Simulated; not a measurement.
Program: an electronic-structure code. Geometries: PBE0-D4/def2-TZVP. ΔE: electronic, gas phase. CCSD(T)/CBS adds triple-zeta CCSD(T) − MP2 to the extrapolated MP2 energy (def2 sets, frozen cores). This one scheme is used for every species. DFT in def2-TZVPP. B3LYP here is the variant with VWN-RPA as its local correlation; programs differ in this. One conformer a species, not always the lowest.

Consider the hydrogenolysis of a C–C bond: `OCCCCCCO` + H₂ → ethanol + `CCCCO`.

```
             level  ΔE (kJ/mol)  difference from CCSD(T)/CBS
         r2SCAN-D4        -64.4                         -3.8
           PBE0-D4        -64.9                         -4.3
          BHLYP-D4        -70.6                        -10.0
           ωB97M-V        -63.2                         -2.6
            B2PLYP        -72.2                        -11.6
          PBE-QIDH        -65.9                         -5.3
               PBE        -71.3                        -10.7
              BLYP        -81.4                        -20.8
            r2SCAN        -67.4                         -6.8
             B3LYP        -80.2                        -19.6
             BHLYP        -80.3                        -19.7
         CAM-B3LYP        -75.9                        -15.3
RPA@PBE/def2-TZVPP        -59.4                          1.2
       HF/def2-SVP        -88.8                        -28.2
      HF/CBS(def2)        -88.5                        -27.9
     MP2/CBS(def2)        -56.7                          3.9
       CCSD(T)/CBS        -60.6                            0
```

Largest T1 diagnostic among the species: 0.009.

Leaving LDA and LC-ωPBE aside and taking each functional with its dispersion term where it has one, the values, not all of them listed here, spread over 15.1 kJ/mol, from B2PLYP to revPBE-D4. LDA lies +14.7 kJ/mol from PBE without D4. In def2-TZVPP, CCSD(T) changes the Hartree–Fock value by +27.0 kJ/mol (the triples alone add +5.0 kJ/mol) and MP2 changes it by +30.8 kJ/mol. The D4 term adds +12.8 kJ/mol with B3LYP and +7.6 kJ/mol with PBE0; it sums over pairs of atoms, weighted by their polarisabilities, and B3LYP, whose exchange is more repulsive, gets the larger term.

CCSD(T)/CBS has its own doubt, a few kJ/mol and more with outer-core shells, so smaller differences from it don't rank the levels.

Wall-clock times of runs on species here (2 to 22 atoms): revPBE-D4/def2-TZVPP single point (4 runs), 0.1 to 3.7 s each on 2 to 4 threads, plus one NVIDIA H100 GPU for one of the runs; BHLYP-D4/def2-TZVPP single point (4 runs), 0.1 to 4.9 s each on 2 to 4 threads, plus one NVIDIA H100 GPU for one of the runs; B97M-V/def2-TZVPP single point (4 runs), 0.15 to 11 s each on 2 to 4 threads, plus one NVIDIA H100 GPU for one of the runs; PBE0-D4/def2-TZVP vibrational analysis (3 runs), 0.15 s to 3.7 min each on 2 to 4 threads. They ran on AMD EPYC 7R13 or Arm Neoverse V1 (where recorded). Some hosts and some GPUs were shared with other jobs. The program was a development build.
